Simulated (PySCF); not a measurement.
## Peak assignment

Geometry (Å), atoms numbered from 1 in this order:
```xyz
17

C     2.4086    0.5003    0.1583
C     1.5205   -0.7398    0.2738
C     0.0860   -0.3868    0.0641
C    -0.6776   -0.4901   -1.0182
C    -2.0538    0.0369   -0.7198
C    -1.8978    0.4585    0.7541
O    -0.5589    0.1608    1.1426
H     2.3241    0.9347   -0.8353
H     2.1063    1.2454    0.8898
H     3.4482    0.2370    0.3367
H     1.8187   -1.4829   -0.4668
H     1.6288   -1.1694    1.2713
H    -0.3900   -0.8847   -1.9715
H    -2.8218   -0.7297   -0.8471
H    -2.3139    0.8823   -1.3612
H    -2.0623    1.5304    0.9007
H    -2.5720   -0.0909    1.4186
```

Computed data (PySCF 2.14.0 with density-fitted response routines): σ from GIAO-PBE0/pcSseg-1, geometry from GFN2-xTB. Fast rotation and ring inversion assumed for equivalent nuclei, non-relativistic Hamiltonian, one conformer, no solvent.

Chemical shifts δ = σref − σ; ¹³C (σref 186.93) and ¹H (σref 31.72) against TMS, all at this level.

(1) Assign these signals to the numbered atoms. ¹³C{¹H} NMR (computed): δ 170.6, 96.2, 71.4, 35.0, 26.4, 17.2.

(2) Assign these signals to the numbered atoms. ¹H NMR (600 MHz, computed): δ 4.63 (t, 1H), 4.53 (m, 2H), 2.88 (m, 2H), 2.11 (q, 2H), 1.12 (t, 3H).

Results:

(1) 
```tsv
δ (ppm)	atoms	environment	reason
170.6	C3	alkene carbon bearing oxygen	an sp2 carbon further deshielded by the attached heteroatom
96.2	C4	β carbon of an enol-ether or enamine type C=C	the O or N lone pair pushes π density onto this β carbon and shields it
71.4	C6	sp3 CH2 bonded to O	pulled downfield by the heteroatom
35.0	C5	allylic sp3 CH2	a saturated carbon with 2 carbon neighbours and no heteroatom attached
26.4	C2	allylic sp3 CH2	–
17.2	C1	methyl carbon	a saturated carbon with 1 carbon neighbour and no heteroatom attached
```

(2) 
4.63 → H13, hydrogen on a β carbon of an enol-ether or enamine type C=C: lone-pair donation from O or N shields it, upfield of ordinary alkene protons
4.53 → H16/H17, hydrogen on an sp3 CH2 bonded to O: its carbon carries O, an electronegative neighbour
2.88 → H14/H15, hydrogen on an allylic sp3 CH2: allylic position
2.11 → H11/H12, hydrogen on an allylic sp3 CH2
1.12 → H8/H9/H10, hydrogen on a methyl carbon

H13 and H16/H17 lie closer than the usual error of such a calculation, so a measured spectrum could show them in the other order.

Shifts are as computed. Against solution values, carbons near 30 ppm lie about +3 ppm off and those near 130 ppm about +5 ppm. Of 1211 compounds with measured shifts, 218 miss one by over three times the rms of a fit or turn the order of signals round; such compounds aren't used in these exercises. Multiplicities follow the n + 1 count of equivalent neighbours, as no J values were calculated; m marks all less simple cases, F and P coupling included.

Time and hardware: the PBE0/pcSseg-1 NMR shielding run behind this (17 atoms in its input) took 24 s on one thread of Intel Xeon Platinum 8488C, with a peak memory of 0.7 GiB. The host was shared with other jobs.
